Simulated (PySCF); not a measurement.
hydrogen bromide (BrH), SMILES Br. Atoms are numbered in the order given.

```xyz
2

Br     0.0000     0.0000    -0.0398
H      0.0000     0.0000     1.3930
```

Geometry: PBE-D3(BJ)/def2-TZVPD.

Method: PySCF with M06-2X/def2-TZVPD.

Mulliken values depend strongly on the basis, most of all with diffuse functions as here. ESP charges are fitted to the potential on shells at 1.4 to 2.0 van der Waals radii. Atomic charges (e):

| atom | IAO | ESP fit | meta-Löwdin | Mulliken |
|---|---|---|---|---|
| Br1 | -0.15 | -0.19 | (withheld) | -0.22 |
| H2 | 0.15 | 0.19 | (withheld) | 0.22 |

### Question
What belongs in the gaps? (Estimate from the structure and the level; the computed values follow.)

### Answer

- Br1, meta-Löwdin: -0.17
- H2, meta-Löwdin: 0.17
